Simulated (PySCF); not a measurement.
## CH6Cl2GeOSi

The system: CH6Cl2GeOSi, a small molecule; neutral, singlet. The structure, one conformer, was relaxed in the gas phase by PBE0-D3(BJ)/def2-SVP. No frequency run checks that it is a minimum.

SMILES: [CH3][Ge]([Cl])([Cl])[O][SiH3]

```xyz
12

Ge    0.684   -0.490   -0.163
O    -0.743    0.433    0.259
Si   -2.390    0.220    0.052
C     2.266    0.515    0.243
Cl    0.608   -2.347    0.921
Cl    0.553   -0.984   -2.254
H    -2.763    0.409   -1.381
H    -3.069    1.247    0.889
H    -2.796   -1.148    0.491
H     2.259    0.777    1.309
H     2.275    1.430   -0.365
H     3.155   -0.089    0.016
```
Atoms count from 1 in this order.

Shieldings: GIAO PBE0/pcSseg-1. Shifts are against computed references at the same level: C TMS (σ 184.4 ppm), H TMS (σ 31.27 ppm), Si TMS (σ 352.0 ppm). Core levels by delta-SCF with SCAN, pcX-2 on the ionised atom and pcseg-1 elsewhere, spin-free X2C (2p3/2 is the spin-free 2p value less a third of a first-order spin-orbit splitting); from the vacuum level, for chosen atoms.

Task: Give the NMR and core-level values of the distinct atoms.

Result: 
| atoms | bonded to | σ (ppm) | δ (ppm) | core level (eV) |
| --- | --- | --- | --- | --- |
| Ge1 | 1 C + 2 Cl + 1 O | 1210.7 | - | - |
| O2 | 1 Ge + 1 Si | 254.0 | - | 1s 537.87 |
| Si3 | 1 O + 3 H | 385.9 | -33.9 | 2p3/2 107.58 |
| C4 | 1 Ge + 3 H | 174.2 | 10.2 | 1s 291.28 |
| Cl5 | 1 Ge | 834.1 | - | 2p3/2 205.79 |
| Cl6 | 1 Ge | 830.5 | - | 2p3/2 205.79 |
| H7 H8 H9 | 1 Si | 26.22 | 5.05 | - |
| H10 H11 H12 | 1 C | 30.19 | 1.07 | - |

Values are those of this one static structure, with the three H of a rotating XH3 group averaged; atoms that internal rotation interchanges would show their mean in an NMR spectrum.

Task: By CAM-B3LYP/def2-SVPD (TDDFT singlets, Tamm-Dancoff triplets, ionisation by delta-SCF), where does absorption start, and what does vertical ionisation take?

Result: The lowest singlet lies at 7.05 eV (f 0.009), the strongest of the first 6 at 7.34 eV (f 0.103), the lowest triplet at 6.55 eV; vertical ionisation takes 11.12 eV.

Shieldings and excitations lack spin-orbit coupling, which matters at and next to atoms heavier than Zn.

The 3 runs behind this took 6.4 min in all, one thread each of Arm Neoverse V2 on a shared host, launched as `OMP_NUM_THREADS=1 python cluster_run.py task.json out`.
